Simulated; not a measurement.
`C=C([SiH3])[SiH2]C` → `C[SiH]1C[SiH2]C1`  (isomerisation)

Program: an electronic-structure code. Geometries: PBE0-D4/def2-TZVP. ΔE: electronic, gas phase. CCSD(T)/CBS is the MP2 limit (def2-TZVPP, def2-QZVPP) plus CCSD(T) − MP2 in def2-TZVPP, frozen cores. DFT in def2-TZVPP. B3LYP here is the variant with VWN-RPA as its local correlation; programs differ in this. One conformer a species, not always the lowest.

```csv
level,ΔE (kJ/mol),difference from CCSD(T)/CBS
PBE-D4,-113.7,-9.8
PBE0-D4,-122.6,-18.7
B3LYP-D4,-90.9,13.0
ωB97X-V,-112.7,-8.8
ωB97M-V,-112.7,-8.8
PBE,-113.2,-9.3
r2SCAN,-116.5,-12.6
PBE0,-122.3,-18.4
HF/def2-QZVPP,-73.4,30.5
CCSD/CBS(def2),-103.8,0.1
CCSD(T)/CBS,-103.9,0
```

Largest T1 diagnostic among the species: 0.011.

In def2-TZVPP, CCSD(T) changes the Hartree–Fock value by −26.0 kJ/mol (the triples alone add −0.1 kJ/mol) and MP2 changes it by −39.0 kJ/mol. From PBE to PBE0 (25 % exact exchange), in def2-TZVPP and without D4, ΔE moves by −9.1 kJ/mol.

CCSD(T)/CBS has its own doubt, a few kJ/mol and more with outer-core shells, so smaller differences from it don't rank the levels.

Wall times of runs on species here (15 atoms): PBE-D4/def2-TZVPP single point (2 runs), 3 to 3.4 s each; CCSD(T)/def2-TZVPP single point (2 runs), 9.5 to 17 min each. They ran on 4 threads of AMD EPYC 7B13 or Arm Neoverse V2. The hosts were shared with other jobs. The program was a development build.
